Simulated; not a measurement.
Problem. The mean radii <r> (bohr) of the occupied orbitals of an atom or ion are listed with their occupations. All-electron calculation, scalar-relativistic Kohn-Sham, LDA (Slater exchange, Perdew-Wang correlation), spin-polarised, spherical densities, finite nucleus; Fermi nuclear charge, rms radius of each element as measured or else 0.836 A^(1/3) + 0.57 fm. Program: a radial shooting solver on a logarithmic mesh with Libxc functionals.

| orbital | occ. | <r> |
|---|---|---|
| 1s up | 1 | 0.01106 |
| 1s down | 1 | 0.01106 |
| 2s up | 1 | 0.04638 |
| 2s down | 1 | 0.04638 |
| 2p up | 3 | 0.04521 |
| 2p down | 3 | 0.04521 |
| 3s up | 1 | 0.1203 |
| 3s down | 1 | 0.1203 |
| 3p up | 3 | 0.1279 |
| 3p down | 3 | 0.1279 |
| 3d up | 5 | 0.1173 |
| 3d down | 5 | 0.1173 |
| 4s up | 1 | 0.2574 |
| 4s down | 1 | 0.2574 |
| 4p up | 3 | 0.2837 |
| 4p down | 3 | 0.2837 |
| 4d up | 5 | 0.2929 |
| 4d down | 5 | 0.2929 |
| 4f up | 7 | 0.2806 |
| 4f down | 7 | 0.2806 |
| 5s up | 1 | 0.5151 |
| 5s down | 1 | 0.5151 |
| 5p up | 3 | 0.5892 |
| 5p down | 3 | 0.5892 |
| 5d up | 5 | 0.6747 |
| 5d down | 5 | 0.6745 |
| 6s up | 1 | 1.111 |
| 6s down | 1 | 1.107 |
| 6p up | 3 | 1.408 |
| 6p down | 3 | 1.397 |
| 5f up | 7 | 0.8999 |
| 5f down | 7 | 0.8944 |
| 7s up | 1 | 2.726 |
| 6d up | 2 | 2.156 |

Name the element and its charge. Open shells, if any, are filled with parallel spins first.

Solution. Z = 105, dubnium, charge +2: Db2+ in [Rn] 5f14 6d2 7s1. The 1s radius gives Z: for a bare nucleus <r> = (2 gamma + 1)/(2Z) with gamma = sqrt(1 - (Z/c)^2), 0.01088 bohr for Z = 105, and screening makes it slightly larger (0.01106 here). The occupations add up to 103, and the charge is Z minus that.

The calculation behind this took 0.38 s (wall time) on one thread (processor not recorded).
